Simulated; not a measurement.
The numbers below are computed, except where a source is named.
Q: Excited configurations of neutral mendelevium: one electron is placed in a higher orbital outside [Rn] 5f13 7s1. The ground configuration is [Rn] 5f13 7s2. Code: a radial shooting solver on a logarithmic mesh with Libxc functionals. Model: non-relativistic Kohn-Sham, PBE, spin-polarised, spherical densities, point nucleus; open shells are filled with parallel spins first (spin-orbit coupling, left out, can overturn this in heavy ions); relativity is left out, which matters for an element this heavy. Excitation = E - E(ground); binding = E(ion) - E, where the ion is the core of charge +1; n* = 1/sqrt(2 binding) in atomic units, and the quantum defect is n - n*.

| outer orbital | excitation (eV) | binding (eV) | n* | quantum defect | eigenvalue (eV) | <r> (bohr) |
|---|---|---|---|---|---|---|
| 6d | 0.953 | 4.462 | 1.746 | 4.254 | -1.554 | 3.587 |
| 6f | 4.422 | 0.993 | 3.701 | 2.299 | -0.466 | 15.96 |
| 7d | 3.829 | 1.587 | 2.928 | 4.072 | -0.791 | 11.04 |
| 7f | 4.698 | 0.718 | 4.353 | 2.647 | -0.401 | 26.69 |

Estimate the row for 7p.

A: excitation (eV) 1.609; binding (eV) 3.807; n* 1.890; quantum defect 5.110; eigenvalue (eV) -2.089; <r> (bohr) 5.661. The Delta-SCF ionisation energy is 5.416 eV (NIST Atomic Spectra Database: 6.6 eV, semi-empirical). Self-interaction in the functional shifts the binding energies and quantum defects, so they are the method's values and not measured ones. Relativity is left out here, which matters for elements this heavy. Open shells are spherical and high-spin; term and fine-structure splittings are not resolved.

Time and hardware: 7 timed runs behind this took 0.36 to 0.68 s of wall time each (median 0.42 s), on one thread (processor not recorded).
